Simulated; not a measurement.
Basis sets compared for Ti(C5H4Me)2(NCO)2 (C14H14N2O2Ti). Charge 0, multiplicity 1. Geometry PBE-D4/def2-SVP. The program on 2 threads of AMD EPYC 7R13 on a shared host and a share (18 GiB) of an NVIDIA H100 80GB HBM3; times are rough, and most runs start from earlier orbitals.

```xyz
33

Ti    0.229   -0.185    0.063
C    -0.177   -0.133   -2.338
C     0.728    0.616   -3.265
C    -0.056   -1.503   -1.933
C    -1.114   -1.811   -1.041
C    -1.905   -0.628   -0.876
C    -1.335    0.388   -1.688
H     0.918    1.641   -2.889
H     0.270    0.706   -4.273
H     1.703    0.106   -3.384
H     0.747   -2.184   -2.237
H    -1.297   -2.783   -0.569
H    -2.806   -0.526   -0.261
H    -1.693    1.420   -1.765
C    -0.634    0.151    2.306
C    -1.621    1.225    2.649
C    -0.936   -1.179    1.899
C     0.290   -1.890    1.706
C     1.355   -1.007    2.039
C     0.796    0.248    2.380
H    -1.201    2.236    2.484
H    -1.909    1.155    3.720
H    -2.550    1.135    2.052
H    -1.944   -1.589    1.770
H     0.395   -2.935    1.390
H     2.424   -1.236    1.972
H     1.359    1.157    2.622
N     2.090   -0.385   -0.514
C     3.159   -0.508   -1.072
O     4.218   -0.622   -1.609
N     0.219    1.779    0.063
C     0.164    2.979    0.224
O     0.111    4.161    0.373
```

The 6-31G sets use Cartesian d functions. Single mean-field runs in def2-TZVP are fitted with def2-universal-jkfit.

Binding counts from free atoms (Ti triplet, C triplet, H doublet, N quartet, O triplet) in the same basis, without a counterpoise term.

| level | functions | energy (Eh) | HOMO (eV) | LUMO (eV) | binding per atom (eV) | wall time |
| --- | --- | --- | --- | --- | --- | --- |
| HF/STO-3G | 122 | -1626.9400 | -6.37 | 5.58 | 4.14 | 2.7 s |
| HF/6-31G | 219 | -1645.0029 | -8.62 | 1.49 | 3.20 | 2.7 s |
| PBE-D4/def2-SVP | 353 | -1649.6849 | -5.45 | -3.23 | 5.30 | 5.5 s |
| PBE0-D4/def2-SVP | 353 | -1649.7241 | -6.54 | -2.44 | 5.14 | 4.9 s |

Problem. Estimate the rows for PBE-D4/def2-TZVP, PBE0-D4/def2-TZVP.

Solution. 
```tsv
level	functions	energy (Eh)	HOMO (eV)	LUMO (eV)	binding per atom (eV)	wall time
PBE-D4/def2-TZVP	687	-1650.6651	-5.56	-3.33	–	4.2 s
PBE0-D4/def2-TZVP	687	-1650.6981	-6.58	-2.46	5.06	5.5 s
```
